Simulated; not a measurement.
Cl$_{2}$Sn, singlet, geometry from GFN2-xTB (such geometries of metal compounds can be far from the true shape) (core potentials on Sn).

Here is a job for the program.
Input:
```yaml
crystal:
  periodic: [false, false, false]
  atoms:
    - {symbol: Sn, position_ang: [0.04080377, -0.03780800, 0.61929811]}
    - {symbol: Cl, position_ang: [1.09145712, 1.45848468, -0.90095331]}
    - {symbol: Cl, position_ang: [-1.21146821, -1.34728468, -0.92051173]}
basis:
  gaussian:
    orbitals: def2-SV_P_.json
hamiltonian:
  xc: r2scan
```
The basis file holds def2-SV(P) in the JSON format of the Basis Set Exchange.

Question: Estimate the total energy that the program with R2SCAN/def2-SV(P) returns for this input.

Answer: -1134.542632 Ha

Question: Predict the number of basis functions from R2SCAN/def2-SV(P).

Answer: 62
